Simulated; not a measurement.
Fr+, 86 electrons, occupied as [Rn].

All-electron calculation, non-relativistic Kohn-Sham, PBE, spin-polarised, spherical densities, point nucleus; relativity is left out, which matters for an element this heavy. Program: a radial shooting solver on a logarithmic mesh with Libxc functionals.

Energy parts (eV):
part                       energy
total                  -611699.65
kinetic                 611567.82
electron-nucleus      -1452500.51
Hartree                 240066.10
exchange-correlation    -10833.07

Orbitals (lengths in bohr, moments of r in powers of bohr):
orbital  occ.  eigenvalue (eV)       <r^4>
1s          2        -89403.66   4.108e-07
2s          2        -15297.78  0.00006495
2p          6        -14767.99  0.00004041
3s          2        -3760.562    0.002132
3p          6        -3504.938    0.001862
3d         10        -3027.625    0.001206
4s          2        -900.3429     0.04343
4p          6        -785.1569     0.04543
4d         10        -571.3664     0.04940
4f         14        -278.0234     0.05827
5s          2        -182.1292      0.8747
5p          6        -140.2283       1.114
5d         10         -69.0194       2.188
6s          2         -27.5357       28.23
6p          6         -17.3331       53.68

The highest occupied level is 6p at -17.333 eV. Virial ratio -V/T = 2.00022.

Run time: the run behind this needed 0.45 s of wall time on one thread (processor not recorded).
